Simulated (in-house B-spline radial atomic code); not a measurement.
A calculation on Hg⁴⁺: its settings, and results tabulated from the run. All numbers are computed (scalar-relativistic (X2C) PBE0, spin-polarised, spherical fractional occupations; Fermi nucleus of rms radius 5.4648 fm) with an all-electron radial atomic-structure program (B-spline basis), not measured.

Command:
```bash
python run_scf.py task.json out
```
Settings (nuclear radius in fm, mass in u):
```
Z                80
configuration    [Xe] 4f14 5d8
hamiltonian      x2c
method           pbe0
spin_polarised   True
nucleus          fermi
rms_radius       5.4648
atomic_mass      201.97064
speed_of_light   137.035999084
```

Output (hartree, bohr):
```
 radial grid: 69 intervals, B-splines of order 8, outer radius 30.8511 bohr

 iter        energy (Eh)    residual
    1      -19618.545239    7.22e-01
    2      -19620.987389    1.58e-01
    3      -19621.499604    3.70e-02
    4      -19621.535408    1.20e-02
    5      -19621.538706    5.21e-03
    6      -19621.539332    6.13e-04
    7      -19621.539336    3.66e-04
    8      -19621.539339    1.88e-05
    9      -19621.539339    1.31e-06
   10      -19621.539339    1.06e-07

 total energy                    -19621.53934
 kinetic                           22645.7878
 electron-nucleus                 -49388.2069
 Hartree                            7497.1793
 exact exchange                      -92.6416
 exchange-correlation               -283.6579

 orbital      occ     eigenvalue          <r>       <r^2>       <1/r>       r_max
 1s up      1.000     -3053.0492    0.0157377 0.000350292     108.709    0.009229
 1s down    1.000     -3053.0493    0.0157377 0.000350292     108.709    0.009229
 2s up      1.000      -544.0034    0.0690466  0.00570996     25.5722     0.05895
 2s down    1.000      -543.9946    0.0690463  0.00570991     25.5724     0.05895
 2p up      3.000      -471.5778    0.0626367  0.00481496     20.6269     0.04838
 2p down    3.000      -471.5698    0.0626362  0.00481488     20.6271     0.04838
 3s up      1.000      -131.2074     0.180029    0.037218     9.16962      0.1669
 3s down    1.000      -131.2043     0.180026   0.0372165      9.1697      0.1669
 3p up      3.000      -110.0781     0.181196    0.038191     7.86773       0.166
 3p down    3.000      -110.0744     0.181192    0.038189     7.86782       0.166
 3d up      5.000       -86.8080     0.164986   0.0318787     7.26803      0.1354
 3d down    5.000       -86.8009     0.164989   0.0318798     7.26783      0.1354
 4s up      1.000       -30.6784     0.399213     0.18003     3.81939      0.3763
 4s down    1.000       -30.6691     0.399241    0.180048     3.81879      0.3763
 4p up      3.000       -23.6781     0.424149    0.204627     3.32979      0.3953
 4p down    3.000       -23.6690     0.424161    0.204621     3.32933      0.3953
 4d up      5.000       -15.0751     0.448754    0.232686     2.95472      0.4032
 4d down    5.000       -15.0631     0.448745    0.232639     2.95435      0.4033
 5s up      1.000        -6.4168     0.902993    0.913468      1.5355      0.8305
 5s down    1.000        -6.3535     0.900282    0.908119     1.54204      0.8287
 5p up      3.000        -4.4893      1.02703     1.18785     1.29689      0.9259
 5p down    3.000        -4.4067      1.02444     1.18242     1.30189      0.9235
 4f up      7.000        -5.6367      0.48188    0.279855     2.53475      0.3671
 4f down    7.000        -5.6250     0.480949    0.278469     2.53759      0.3671
 5d up      5.000        -2.2123      1.33238     2.03388    0.973265       1.132
 5d down    3.000        -2.0850      1.34522     2.07918    0.965772       1.134
```

Run time, properties included: 0.43 s on 1 thread of Intel(R) Xeon(R) 6975P-C (shared host).

Caution: exact exchange at fractional occupations of open shells leaves self-interaction of up to several eV.

One-electron X2C: radii and densities carry no picture-change correction, so inner-shell <1/r> comes out high (for 1s by about 2 % at Z = 33, 5 % at 54, 10 % at 75, 30 % at 118) and <r> low.
